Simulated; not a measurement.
The mean radii <r> (bohr) of the occupied orbitals of an atom or ion are listed with their occupations. Method: Dirac Kohn-Sham, PBE, spin-unpolarised, spherical densities, point nucleus; computed with a radial shooting solver on a logarithmic mesh with Libxc functionals.

| orbital | occ. | <r> |
|---|---|---|
| 1s1/2 | 2 | 0.01119 |
| 2s1/2 | 2 | 0.04609 |
| 2p1/2 | 2 | 0.03659 |
| 2p3/2 | 4 | 0.04864 |
| 3s1/2 | 2 | 0.1211 |
| 3p1/2 | 2 | 0.1129 |
| 3p3/2 | 4 | 0.1344 |
| 3d3/2 | 4 | 0.1151 |
| 3d5/2 | 6 | 0.1211 |
| 4s1/2 | 2 | 0.2607 |
| 4p1/2 | 2 | 0.2574 |
| 4p3/2 | 4 | 0.2977 |
| 4d3/2 | 4 | 0.2904 |
| 4d5/2 | 6 | 0.3016 |
| 4f5/2 | 6 | 0.2827 |
| 4f7/2 | 8 | 0.2880 |
| 5s1/2 | 2 | 0.5249 |
| 5p1/2 | 2 | 0.5389 |
| 5p3/2 | 4 | 0.6224 |
| 5d3/2 | 4 | 0.6733 |
| 5d5/2 | 6 | 0.7009 |
| 6s1/2 | 2 | 1.141 |
| 6p1/2 | 2 | 1.258 |
| 6p3/2 | 4 | 1.531 |
| 5f5/2 | 6 | 0.9281 |
| 5f7/2 | 8 | 0.9578 |
| 7s1/2 | 2 | 3.028 |
| 6d3/2 | 0.4 | 2.355 |
| 6d5/2 | 0.6 | 2.532 |

Name the element and its charge. Open shells, if any, are shared by 2j + 1.

Answer. Z = 104, rutherfordium, charge +1: Rf+ in [Rn] 5f14 6d1 7s2. The 1s radius gives Z: for a bare nucleus <r> = (2 gamma + 1)/(2Z) with gamma = sqrt(1 - (Z/c)^2), 0.01107 bohr for Z = 104, and screening makes it slightly larger (0.01119 here). The occupations add up to 103, and the charge is Z minus that.

Time and hardware: the calculation behind this took 0.35 s of wall time on one thread (processor not recorded).
